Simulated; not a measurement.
Species: Md. Configuration: [Rn] 5f13 7s2. All-electron calculation, scalar-relativistic Kohn-Sham, PBE, spin-polarised, spherical densities, finite nucleus; open shells are filled with parallel spins first (spin-orbit coupling, left out, can overturn this in heavy ions); Fermi nuclear charge, rms radius 5.89 fm (estimated from 0.836 A^(1/3) + 0.57 fm); hard spherical wall at 8 bohr. Program: a radial shooting solver on a logarithmic mesh with Libxc functionals.

Radial electron density D(r) = 4 pi r^2 rho(r):

```
   r/bohr * D(r) (the largest magnitude, 200, reaches the edge; | marks zero)
 0.001461 |              *
  0.00198 |                    *
 0.002684 |                          *
 0.003666 |                                 *
 0.004969 |                                      *
 0.006788 |                                         *
   0.0092 |                                       *
  0.01257 |                                    *
  0.01703 |                                    *
  0.02327 |                                           *
  0.03154 |                                                     *
  0.04274 |                                                      *
  0.05839 |                                             *
  0.07914 |                                               *
   0.1081 |                                                      *
   0.1465 |                                         *
   0.2002 |                                    *
   0.2713 |                                       *
   0.3706 |                      *
   0.5023 |              *
   0.6808 |             *
     0.93 |       *
     1.26 |    *
    1.722 | *
    2.334 |*
    3.188 *
    4.321 *
    5.903 *
```

D(r) has 5 maxima, at r = 0.00701, 0.0367, 0.105, 0.250, 0.562 bohr, and minima at 0.0147, 0.0653, 0.182, 0.515 bohr, inside which lie 1.80, 10.74, 30.33, 63.60 electrons.

The calculation behind this took 0.34 s of wall time on one thread (processor not recorded).
